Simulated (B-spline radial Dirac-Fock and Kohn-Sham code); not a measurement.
Elastic scattering of 387 eV electrons by the free hassium atom

Calculated with a radial atomic solver, using relativistic (Dirac) partial waves in the static field of the Dirac-Fock atom with Furness-McCarthy exchange, without polarisation or absorption potentials.

Input of the calculation (task.json; shells as n, l, electrons):

```json
{"items": [{
  "Z": 108,
  "q": 0,
  "cfg": [[1, 0, 2], [2, 0, 2], [2, 1, 6], [3, 0, 2], [3, 1, 6], [3, 2, 10], [4, 0, 2], [4, 1, 6], [4, 2, 10], [4, 3, 14], [5, 0, 2], [5, 1, 6], [5, 2, 10], [5, 3, 14], [6, 0, 2], [6, 1, 6], [6, 2, 6], [7, 0, 2]],
  "A": 269,
  "rrms": 5.9666,
  "do": "elastic",
  "energies": [[387.0, 0]],
  "theta": [5, 10, 15, 20, 25, 30, 35, 40, 45, 50, 55, 60, 65, 70, 75, 80, 85, 90, 95, 100, 105, 110, 115, 120, 125, 130, 135, 140, 145, 150, 155, 160, 165, 170, 175]
}]}
```

Run with: `python xray2_run.py task.json out`

| θ (°) | dσ/dΩ (a₀²/sr) | Sherman function |
| --- | --- | --- |
| 5 | 81.9 | -0.003 |
| 10 | 29.7 | -0.011 |
| 15 | 6.19 | -0.047 |
| 20 | 1.51 | -0.078 |
| 25 | 2.15 | 0.044 |
| 30 | 2.77 | 0.092 |
| 35 | 2.31 | 0.136 |
| 40 | 1.25 | 0.212 |
| 45 | 0.346 | 0.417 |
| 50 | 0.0170 | 0.218 |
| 55 | 0.234 | -0.477 |
| 60 | 0.670 | -0.259 |
| 65 | 0.972 | -0.185 |
| 70 | 0.962 | -0.148 |
| 75 | 0.688 | -0.122 |
| 80 | 0.337 | -0.082 |
| 85 | 0.0934 | 0.134 |
| 90 | 0.0321 | 0.968 |
| 95 | 0.104 | 0.288 |
| 100 | 0.196 | 0.080 |
| 105 | 0.219 | -0.018 |
| 110 | 0.164 | -0.137 |
| 115 | 0.0900 | -0.391 |
| 120 | 0.0747 | -0.545 |
| 125 | 0.148 | -0.263 |
| 130 | 0.269 | -0.118 |
| 135 | 0.351 | -0.061 |
| 140 | 0.325 | -0.034 |
| 145 | 0.194 | -0.013 |
| 150 | 0.0473 | 0.056 |
| 155 | 0.0148 | 0.291 |
| 160 | 0.195 | 0.017 |
| 165 | 0.586 | 0.003 |
| 170 | 1.08 | 0.000 |
| 175 | 1.48 | 0.000 |

The total elastic cross section is 14.2 a₀², the first transport cross section 3.84 a₀² and the second, weighted with (3/2) sin²θ, 5.06 a₀². The mean deflection is ⟨1 − cos θ⟩ = 0.270, and 8.9 % of the collisions scatter beyond 90°.

On this grid of angles the cross section has minima near 20°, 50°, 90°, 120°, 155°, from interference among the few low partial waves with large phase shifts.

Phase shifts modulo π (rad) for κ = −1 to −5: -1.121, -0.620, 0.010, 0.346, 0.375.
